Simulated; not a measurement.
All-electron atom: Ru2+ in [Ar] 3d10 4s2 4p5 4d6 4f1 (not the ground configuration).

Method: scalar-relativistic Kohn-Sham, LDA (Slater exchange, Perdew-Wang correlation), spin-unpolarised, spherical densities, point nucleus; computed with a radial shooting solver on a logarithmic mesh with Libxc functionals.

Energy parts (eV):
part                       energy
total                 -123074.252
kinetic                127238.523
electron-nucleus      -295747.158
Hartree                 48909.556
exchange-correlation    -3475.173

Orbitals (lengths in bohr, moments of r in powers of bohr):
orbital  occ.  eigenvalue (eV)   <1/r>
1s          2        -21942.21   45.82
2s          2        -3183.533   10.36
2p          6        -2856.749   10.05
3s          2        -586.6870   3.590
3p          6        -479.2693   3.421
3d         10        -305.8335   3.195
4s          2        -106.8009   1.367
4p          5         -76.3330   1.228
4d          6         -32.6755  0.9286
4f          1          -6.4164  0.2350

The highest occupied level is 4f at -6.416 eV. The density falls to 0.001 e/bohr^3 at r = 4.14 bohr.

Cost: the calculation behind this took 0.13 s of wall time on one thread (processor not recorded).
